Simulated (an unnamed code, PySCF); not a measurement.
C2H7N2, SMILES C([NH])CN (connectivity only; charge and spin as stated), charge -1, multiplicity 1.

The structure is a stationary point at PBE-D3(BJ)/def2-SVPD. The multiplicity is an assumed one; no other spin state was optimised. The isomer is the one that the SMILES or the coordinates give; other isomers of the formula were not compared. One conformer was computed; it need not be the lowest.

Estimates of the vertical detachment energy (IE) of the anion in eV. Rows of orbital energies are one-electron estimates, which approximate functionals can put far too low.

```json
[
 {"level": "−ε(HOMO), −ε(LUMO), CAM-B3LYP/def2-SVPD (PySCF)", "IE": "0.04"},
 {"level": "−ε(HOMO), −ε(LUMO), PBE/def2-SVPD (PySCF)", "IE": "-2.34"},
 {"level": "ΔSCF, PBE0/def2-SVPD (unnamed code), final states of multiplicity 2", "IE": "?"},
 {"level": "ΔSCF, PBE/def2-SVPD (unnamed code), final states of multiplicity 2", "IE": "0.85"}
]
```

Problem. Some entries are withheld; supply them. (The exact figures need the calculation; the answer reports its results.)

Solution. 
- ΔSCF, PBE0/def2-SVPD (unnamed code), final states of multiplicity 2, IE: 0.65

Problem. What vertical singlet–triplet gap does ΔSCF give with PBE0/def2-SVPD (unnamed code) and with PBE/def2-SVPD (unnamed code)? (The exact figures need the calculation; the answer reports its results.)

Solution. 2.54 and 2.53 eV (triplet above singlet where positive).
